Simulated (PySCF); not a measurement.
Dipole moment and polarisability of `[SiH3]CC([SiH3])[SiH3]`

Compound: C₂H₁₂Si₃.
SMILES with atom numbers: `[SiH3:1][CH2:2][CH:3]([SiH3:4])[SiH3:5]` (hydrogens: H6, H7, H8 on Si1; H9, H10 on C2; H11 on C3; H12, H13, H14 on Si4; H15, H16, H17 on Si5)

Cartesian coordinates in Å at the PBE0-D3(BJ)/def2-SVP level; atoms count from 1:
```xyz
17
C2H12Si3 angstrom
Si    -2.424   -0.190    0.515
C     -0.608   -0.652    0.789
C      0.384   -0.213   -0.310
Si     0.645    1.658   -0.422
Si     2.036   -1.110   -0.089
H     -3.272   -0.884    1.532
H     -2.651    1.282    0.636
H     -2.850   -0.624   -0.852
H     -0.299   -0.254    1.773
H     -0.593   -1.752    0.904
H      0.012   -0.526   -1.305
H      1.106    2.181    0.902
H     -0.618    2.367   -0.796
H      1.682    1.964   -1.453
H      2.998   -0.765   -1.181
H      2.645   -0.737    1.226
H      1.802   -2.588   -0.095
```

Level: CAM-B3LYP/def2-SVPD (PySCF), static field, nuclei fixed, core orbitals frozen in the response. The polarisability tensor in these axes (au):

```
x   121.73  -3.21  -5.66
y    -3.21 108.26  -3.78
z    -5.66  -3.78  95.26
```

Task: Diagonalise the tensor; give its mean and Δα, where Δα² is half the sum of the squared differences of the eigenvalues.

Result: Principal values 92.86, 109.10 and 123.29 au; mean 108.42 au = 16.07 Å³ = 17.88 × 10⁻⁴⁰ C²·m²/J; Δα = 26.37 au (24 % of the mean).

Task: What is the dipole moment, and where does it point?

Result: (-0.12, -0.46, 0.01) D, 0.48 D in size, pointing from the negative to the positive side. Measured along this direction, the outermost atoms are H12 and H14 at the negative end and H17 at the positive end.

Task: Rayleigh depolarisation ratio (linearly polarised light, static tensor)?

Result: ρ = 3Δα²/(45ᾱ² + 4Δα²) = 2086.0/(528940 + 2781.3) = 0.00392.

Task: Orientational against electronic polarisability at 250 K (dilute gas, rigid molecules)?

Result: In Gaussian units μ²/3kT = 2.20 Å³ against 16.07 Å³, a ratio of 0.14; the Debye molar polarisation (4π/3)N_A(α + μ²/3kT) is 46.1 cm³/mol, leaving out the vibrational part.

Task: In TDDFT the mean static polarisability is Σ f/ω² over all singlet excitations (ω in hartree). How much of it do the 10 lowest give? Their energies (eV) and oscillator strengths: 7.16, 0.0053; 7.71, 0.0253; 7.80, 0.0562; 8.04, 0.0211; 8.11, 0.0016; 8.17, 0.1488; 8.37, 0.1509; 8.44, 0.0433; 8.48, 0.0037; 8.60, 0.0191.

Result: They add up to 5.26 au, 4.9 % of the 108.42 au; the largest single term is 1.65 au, from the state at 8.17 eV. Terms in order: 0.08, 0.31, 0.69, 0.24, 0.02, 1.65, 1.60, 0.45, 0.04, 0.19 au. Higher excitations give the rest. The strengths listed sum to 0.475.

Isolated species at its PBE0-D3(BJ)/def2-SVP geometry (one conformer only).

Time and hardware: the TDDFT CAM-B3LYP/def2-SVPD run behind this (17 atoms in its input) took 2.2 min (wall time) on one thread of Arm Neoverse V1, with a peak memory of 1.2 GiB. The host was shared with other jobs, which can slow a run.
